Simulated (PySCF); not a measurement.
## What settings do to a single point of [La(P5)]2+

The sound run of [La(P5)]2+ (singlet) uses PySCF 2.14.0, RKS PBE, La lcecp-1-SVP with ECP46, P def2-SVP; non-relativistic Hamiltonian with scalar-relativistic core potentials where named; density fitting; no spin-orbit coupling, grid (50, 194), threshold 1e-8 Eh and 55 cycles, at the relaxed geometry:

```xyz
6

La    0.0000    0.0000   -1.3220
P     1.8457    0.0000    1.1462
P     0.5703    1.7554    1.1462
P    -1.4932    1.0849    1.1462
P    -1.4932   -1.0849    1.1462
P     0.5704   -1.7554    1.1462
```

There La1 has a Mulliken charge of 1.36 e and the dipole about the centre of mass is 5.86 D. Each run below changes one thing and starts from free metal ions and neutral atoms unless it says otherwise; with 55 cycles, smearing, a level shift and second-order steps follow where DIIS fails, and their cycles count. Energy shifts count from the sound run. On f atoms grids over 110 angular points are at least (60, 302).

| change | outcome | cycles | energy shift (eV) | largest force component (eV/Å) | charge on La1 (e) | dipole about the centre of mass (D) |
| --- | --- | --- | --- | --- | --- | --- |
| all coordinates × 1.12 | converged | 13 | 2.22 | 2.71 | 1.37 | 6.83 |
| spin (2S) set to 8, limit 97 cycles | converged | 15 | 10.34 | 3.43 | 0.96 | 0.13 |

Question: One further run converged with energy shift (eV) 4.47, largest force component (eV/Å) 4.47, charge on La1 (e) 0.85, dipole about the centre of mass (D) 1.15. Which change was it?
A. grid (10, 14)
B. threshold 1e-05
C. start from a density of up to 30 smeared cycles (not counted)

Answer: A.

Question: And the other changes listed?

Answer: 
```tsv
change	outcome	cycles	energy shift (eV)	largest force component (eV/Å)	charge on La1 (e)	dipole about the centre of mass (D)
start from a density of up to 30 smeared cycles (not counted)	converged	10	0.0000	0.01	1.36	5.86
threshold 1e-05	converged	8	0.0004	0.01	1.36	5.87
```

Unsound on purpose, so not properties of the compound: grid (10, 14); spin (2S) set to 8, limit 97 cycles.

Forces carry noise of the integration grid, about 0.01 to 0.03 eV/Å.

Cost: 7 timed runs behind this (inputs of 6 atoms) needed 6.4 to 47 s of wall time each (median 11 s), on 2 threads of Arm Neoverse V2. The hosts were shared with other jobs, which can slow a run.
